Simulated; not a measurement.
Values are calculated unless marked as measured or tabulated.
All-electron atom: Lr in [Rn] 5f14 7s2 7p1.

Code: a radial shooting solver on a logarithmic mesh with Libxc functionals. Model: Dirac Kohn-Sham, BLYP, spin-unpolarised, spherical densities, point nucleus; open shells are shared between the two j in proportion to 2j + 1; speed of light set to 685.18 atomic units (5 times the physical value, a model run).

Energy parts (hartree):
| part | energy |
|---|---|
| total | -33685.1640 |
| kinetic | 33925.1875 |
| electron-nucleus | -80160.2757 |
| Hartree | 13077.6535 |
| exchange-correlation | -527.7292 |

Orbitals (lengths in bohr, moments of r in powers of bohr):
| orbital | occ. | eigenvalue (hartree) | <r> | <r^4> | <r^2> | small-component weight |
|---|---|---|---|---|---|---|
| 1s1/2 | 2 | -4695.427 | 0.01456 | 2.034e-07 | 0.0002836 | 5.62e-03 |
| 2s1/2 | 2 | -835.6439 | 0.06064 | 0.00003104 | 0.004310 | 1.28e-03 |
| 2p1/2 | 2 | -811.5378 | 0.05098 | 0.00001905 | 0.003147 | 1.28e-03 |
| 2p3/2 | 4 | -804.9812 | 0.05139 | 0.00001954 | 0.003192 | 1.28e-03 |
| 3s1/2 | 2 | -218.3373 | 0.1499 | 0.0009675 | 0.02559 | 4.53e-04 |
| 3p1/2 | 2 | -206.2691 | 0.1417 | 0.0008286 | 0.02320 | 4.52e-04 |
| 3p3/2 | 4 | -204.7495 | 0.1424 | 0.0008437 | 0.02342 | 4.50e-04 |
| 3d3/2 | 4 | -182.3204 | 0.1228 | 0.0005251 | 0.01752 | 4.48e-04 |
| 3d5/2 | 6 | -181.8934 | 0.1230 | 0.0005284 | 0.01758 | 4.47e-04 |
| 4s1/2 | 2 | -58.23623 | 0.3139 | 0.01725 | 0.1107 | 1.70e-04 |
| 4p1/2 | 2 | -52.44168 | 0.3115 | 0.01730 | 0.1098 | 1.67e-04 |
| 4p3/2 | 4 | -52.02734 | 0.3128 | 0.01758 | 0.1107 | 1.66e-04 |
| 4d3/2 | 4 | -41.22173 | 0.3053 | 0.01720 | 0.1068 | 1.58e-04 |
| 4d5/2 | 6 | -41.11372 | 0.3057 | 0.01729 | 0.1071 | 1.57e-04 |
| 4f5/2 | 6 | -25.99414 | 0.2859 | 0.01511 | 0.09437 | 1.45e-04 |
| 4f7/2 | 8 | -25.95996 | 0.2861 | 0.01515 | 0.09450 | 1.44e-04 |
| 5s1/2 | 2 | -12.87767 | 0.6293 | 0.2723 | 0.4421 | 5.89e-05 |
| 5p1/2 | 2 | -10.47032 | 0.6495 | 0.3173 | 0.4731 | 5.50e-05 |
| 5p3/2 | 4 | -10.36215 | 0.6523 | 0.3228 | 0.4771 | 5.46e-05 |
| 5d3/2 | 4 | -6.08785 | 0.7061 | 0.4775 | 0.5655 | 4.60e-05 |
| 5d5/2 | 6 | -6.06370 | 0.7072 | 0.4804 | 0.5672 | 4.58e-05 |
| 5f5/2 | 6 | -0.93615 | 0.9233 | 2.028 | 1.020 | 2.79e-05 |
| 5f7/2 | 8 | -0.93163 | 0.9243 | 2.039 | 1.023 | 2.79e-05 |
| 6s1/2 | 2 | -1.78059 | 1.429 | 7.562 | 2.282 | 1.25e-05 |
| 6p1/2 | 2 | -1.11393 | 1.605 | 12.75 | 2.902 | 9.75e-06 |
| 6p3/2 | 4 | -1.09844 | 1.614 | 13.06 | 2.936 | 9.63e-06 |
| 7s1/2 | 2 | -0.18006 | 3.954 | 478.6 | 17.64 | 1.53e-06 |
| 7p1/2 | 0.333333 | -0.07695 | 5.140 | 1498 | 30.23 | 8.73e-07 |
| 7p3/2 | 0.666667 | -0.07581 | 5.173 | 1537 | 30.62 | 8.63e-07 |

The highest occupied level is 7p3/2 at -2.063 eV. The density falls to 0.001 e/bohr^3 at r = 5.62 bohr.

Run on one thread of a shared host, so times are rough (Arm Neoverse N1): 0.28 s of CPU time, 0.29 s wall, 13 iterations on 2728 mesh points.
